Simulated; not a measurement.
Gas-phase electronic energies from the program, PBE0-D4/def2-TZVP geometries. CBS: MP2 limit from def2 TZ/QZ plus the TZ coupled-cluster correction, frozen cores. This one scheme is used for every species. DFT in def2-TZVPP. HSE06 is defined as in plane-wave codes. def2 core potentials past Kr. For Sb outer-core shells are correlated without core-valence functions, which leaves a few kJ/mol of doubt a bond. One conformer a species, not always the lowest.

Reaction (substitution at a C–O bond): `[SbH2][O]C1=CC1` + H₂S → `SC1=CC1` + `[OH][SbH2]`

`[SbH2][O]C1=CC1`:

Cartesian coordinates in Å:
```
Sb 2.435 -0.663 0.458
O 0.687 -1.428 -0.132
C -0.386 -0.667 -0.225
C -1.650 -0.568 -0.458
C -0.897 0.719 -0.128
H 2.345 0.743 -0.518
H 1.799 0.211 1.787
H -2.613 -0.973 -0.710
H -0.687 1.439 -0.924
H -1.034 1.187 0.851
```

H₂S:

Cartesian coordinates in Å:
```
S -0.282 0.365 0.414
H -0.560 -0.841 -0.104
H 0.842 0.476 -0.309
```

`SC1=CC1`:

Cartesian coordinates in Å:
```
S -2.028 -0.073 -0.763
C -0.357 -0.018 -0.413
C 0.867 0.010 -0.827
C 0.680 0.033 0.660
H -2.446 -0.065 0.512
H 1.580 0.016 -1.631
H 0.879 -0.865 1.249
H 0.825 0.962 1.214
```

`[OH][SbH2]`:

```xyz
5

O    -0.067    1.123   -0.442
Sb   -0.445   -0.659    0.319
H    -0.887    1.613   -0.538
H     0.561   -1.489   -0.792
H     0.838   -0.588    1.453
```

```
             level  ΔE (kJ/mol)  difference from CCSD(T)/CBS
            PBE-D4        -23.9                          2.5
           PBE0-D4        -23.4                          3.0
          BHLYP-D4        -17.7                          8.7
           ωB97M-V        -20.8                          5.6
          PBE-QIDH        -25.2                          1.2
              PBE0        -26.3                          0.1
           r2SCAN0        -25.3                          1.1
             HSE06        -26.6                         -0.2
RPA@PBE/def2-TZVPP        -16.4                         10.0
      MP2/def2-SVP         -6.3                         20.1
     HF/def2-TZVPP        -16.6                          9.8
    MP2/def2-TZVPP        -26.4                          0.0
SCS-MP2/def2-TZVPP        -24.3                          2.1
CCSD(T)/def2-TZVPP        -19.6                          6.8
     HF/def2-QZVPP        -17.3                          9.1
SCS-MP2/def2-QZVPP        -28.5                         -2.1
       CCSD(T)/CBS        -26.4                            0
```

Largest T1 diagnostic among the species: 0.014.

Leaving LDA and LC-ωPBE aside and taking each functional with its dispersion term where it has one, the values, not all of them listed here, spread over 8.2 kJ/mol, from PBE-QIDH to CAM-B3LYP-D4. LDA lies +8.2 kJ/mol from PBE without D4. The D4 term adds +4.8 kJ/mol with B3LYP and +3.0 kJ/mol with PBE0; it sums over pairs of atoms, weighted by their polarisabilities, and B3LYP, whose exchange is more repulsive, gets the larger term. From BLYP to BHLYP (50 % exact exchange), in def2-TZVPP and without D4, ΔE moves by +3.5 kJ/mol.

CCSD(T)/CBS has its own doubt, a few kJ/mol and more with outer-core shells, so smaller differences from it don't rank the levels.

B3LYP here is the variant with VWN-RPA as its local correlation; programs differ in this.

Wall-clock times of runs on species here (3 to 10 atoms): CCSD(T)/def2-SVP single point (4 runs), 0.15 to 7 s each; CAM-B3LYP-D4/def2-TZVPP single point (4 runs), 0.25 to 3.3 s each; B3LYP-D4/def2-TZVPP single point (4 runs), 0.25 to 4.2 s each; wB97M-V/def2-TZVPP single point (4 runs), 0.7 to 11 s each; PBE0-D4/def2-TZVP relaxation (4 runs), 0.6 to 30 s each; PBE0-D4/def2-TZVP vibrational analysis (4 runs), 2.9 s to 2.6 min each. They ran on 2 to 4 threads of Arm Neoverse V1 or Intel Xeon Platinum 8375C (where recorded). Some hosts were shared, so the times are rough. The program was a development build.
